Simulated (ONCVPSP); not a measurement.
PBEsol ONCV dataset for Pu, scalar-relativistic all-electron reference.

ONCVPSP 4.0.1 was run on this input:

```
# ATOM AND REFERENCE CONFIGURATION
# atsym  z   nc   nv     iexc    psfile
  Pu 94.00   13    4  -116133      upf
#
#   n    l    f
    1    0    2.00
    2    0    2.00
    2    1    6.00
    3    0    2.00
    3    1    6.00
    3    2   10.00
    4    0    2.00
    4    1    6.00
    4    2   10.00
    4    3   14.00
    5    0    2.00
    5    1    6.00
    5    2   10.00
    5    3    6.00
    6    0    2.00
    6    1    6.00
    7    0    1.50
#
# PSEUDOPOTENTIAL AND OPTIMIZATION
# lmax
    3
#
#   l,   rc,      ep,       ncon, nbas, qcut
    0    2.00    0.00    4    8    7.50
    1    1.95    0.00    4    8    4.40
    2    1.90    0.31    5   10    5.30
    3    1.20    0.00    4    8   10.10
#
# LOCAL POTENTIAL
# lloc, lpopt,  rc(5),   dvloc0
    3    5    1.20    0.00
#
# VANDERBILT-KLEINMAN-BYLANDER PROJECTORs
# l, nproj, debl
    0    2    2.10
    1    1    2.50
    2    2    2.00
    3    0    2.50
#
# MODEL CORE CHARGE
# icmod, fcfact, rcfact
    2    0.15    0.85
#
# LOG DERIVATIVE ANALYSIS
# epsh1, epsh2, depsh
   -3.00    5.00    0.02
#
# OUTPUT GRID
# rlmax, drl
    6.00    0.01
#
# TEST CONFIGURATIONS
# ncnf
    4
# nvcnf
#   n    l    f
    4
    5    3    6.00
    6    0    2.00
    6    1    6.00
    7    0    2.00
#
    4
    5    3    6.00
    6    0    2.00
    6    1    6.00
    7    0    1.00
#
    4
    5    3    6.00
    6    0    2.00
    6    1    6.00
    7    0    0.00
#
    5
    5    3    6.00
    6    0    2.00
    6    1    6.00
    7    0    0.00
    7    1    2.00
#
```

Command:

```bash
oncvpsp.x < Pu.dat > Pu.out
```

Output (shortened: citation, most of the input echo, consistency checks and plot data are left out):

```
ONCVPSP  (Optimized Norm-Conservinng Vanderbilt PSeudopotential)
scalar-relativistic version 4.0.1

#   n    l    f        energy (Ha)
    1    0    2.00    -4.4971701E+03
    2    0    2.00    -8.4785042E+02
    2    1    6.00    -6.9839677E+02
    3    0    2.00    -2.1557894E+02
    3    1    6.00    -1.7434310E+02
    3    2   10.00    -1.3990638E+02
    4    0    2.00    -5.5645340E+01
    4    1    6.00    -4.2197167E+01
    4    2   10.00    -2.9125008E+01
    4    3   14.00    -1.5413724E+01
    5    0    2.00    -1.2504409E+01
    5    1    6.00    -8.2995022E+00
    5    2   10.00    -4.0004164E+00
    5    3    6.00    -1.8152567E-01
    6    0    2.00    -1.9129203E+00
    6    1    6.00    -9.3326809E-01
    7    0    1.50    -2.3293138E-01

Reference configufation results
  iterations    31
  all-electron total energy (Ha)   -2.95638380D+04

Begin loop to  construct optimized pseudo wave functions
and semi-local pseudopoentials for all angular momenta

Calculating optimized projector #   1

 for l=   0

    Fraction of norm inside rc  0.895595
    Optimizing pswf for qcut=   7.50 a_B^-1,  ecut=  28.10 Ha
    Residual kinetic energy error=  3.95D-08 Ha
 ERROR pspot:  first pseudo wave function has node,          program will stop
 ERROR pspot: try changing psp parameters for this l
```

The run stopped because the optimised pseudo-wave of the first projector has a node, so the radial equation cannot be inverted for a potential.

The run took about 0.36 s on one core of a shared server CPU.
